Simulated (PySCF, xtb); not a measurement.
1-chloro-4,4,4-trifluorobuta-1,2-diene (C₄H₂ClF₃), SMILES ClC=C=CC(F)(F)F.

Harmonic wavenumbers (cm⁻¹) from xtb with GFN2-xTB at its own minimum, in rising order: 21, 68, 140, 172, 299, 363, 408, 462, 500, 516, 615, 707, 734, 810, 836, 1038, 1049, 1090, 1160, 1174, 1368, 2065, 3061, 3064.

Question: What does PBE0-D3(BJ)/def2-SVP (PySCF 2.14.0) give at its own minimum? (Estimate from the structure and the level; the computed values follow.)

Answer: 40, 76, 167, 195, 336, 392, 456, 526, 574, 580, 707, 778, 809, 879, 887, 1113, 1190, 1232, 1275, 1331, 1459, 2114, 3186, 3217. Paired by order, the mean absolute difference is 75 cm⁻¹ and the zero-point energies are 31.1 and 33.6 kcal/mol.
